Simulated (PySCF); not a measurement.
A species of formula C6H12O has this rotational fingerprint, computed with PBE0-D3(BJ)/def2-TZVP geometry optimisation, gas phase in PySCF:

```
Rotational constants : A = 5551, B = 1706, C = 1417 MHz
Dipole components    : |μa| = 0.94 D, |μb| = 0.60 D, |μc| = 1.25 D
Inertial defect      : -30.52 u·Å²
κ                    : -0.86
```

**Question.** Which candidate fits, each taken in the one conformer that was computed?
A. `[OH:1][CH2:2][CH:3]1[CH2:4][CH2:5][CH2:6][CH2:7]1` with H–O1–C2–C3 -61°, O1–C2–C3–C4 -59°, C2–C3–C4–C5 -157°, C3–C4–C5–C6 42°, C4–C5–C6–C7 -35°, C5–C6–C7–C3 14°
B. `[CH3:1][O:2][CH:3]1[CH2:4][CH2:5][CH2:6][CH2:7]1` with C1–O2–C3–C4 71°, O2–C3–C4–C5 132°, C3–C4–C5–C6 -34°, C4–C5–C6–C7 42°, C5–C6–C7–C3 -34°
C. `[OH:1][CH:2]1[CH2:3][CH2:4][CH2:5][CH2:6][CH2:7]1` with H–O1–C2–C3 -65°, O1–C2–C3–C4 -179°, C2–C3–C4–C5 -55°, C3–C4–C5–C6 55°, C4–C5–C6–C7 -55°
D. `[CH3:1][C:2](=[O:3])[CH2:4][CH:5]([CH3:6])[CH3:7]` with C1–C2–C4–C5 -165°, C2–C4–C5–C6 69° (4-methyl-2-pentanone)
E. `[CH2:1]=[CH:2][O:3][CH2:4][CH2:5][CH2:6][CH3:7]` with C1–C2–O3–C4 0°, C2–O3–C4–C5 180°, O3–C4–C5–C6 179°, C4–C5–C6–C7 180° (butyl vinyl ether)

**Answer.** A. It is OCC1CCCC1, an asymmetric top, point group C1. The candidates at the same level (rigid rotor, commonest isotopes):

```csv
SMILES,A (MHz),B (MHz),C (MHz),μa (D),μb (D),μc (D),Δ (u·Å²),point group,rotor
OC1CCCCC1,4340,2238,1626,1.47,0.07,0.96,-31.45,near Cs,asymmetric top
COC1CCCC1,5442,1867,1561,0.15,0.88,0.66,-39.72,C1,asymmetric top
C=COCCCC,10554,938.8,880.9,0.90,0.59,0.00,-12.50,Cs,near-prolate asymmetric top
CC(=O)CC(C)C,4780,1504,1346,0.22,2.29,1.30,-66.31,C1,near-prolate asymmetric top
OCC1CCCC1,5551,1706,1417,0.94,0.60,1.25,-30.52,C1,asymmetric top
```

`C=COCCCC` has A 90 % too high; `OC1CCCCC1` has B 31 % too high; `COC1CCCC1` has C 10 % too high; `CC(=O)CC(C)C` has A 14 % too low. No structure here is proved a minimum.

Cost: 5 timed runs behind this (PBE0-D3(BJ)/def2-TZVP geometry optimisation; inputs of 19 atoms) took 81 s to 18 min of wall time each (median 11 min), on 2 threads of AMD EPYC 9R45 or Intel Xeon at 2.5 GHz. The hosts were shared, so the times are rough.
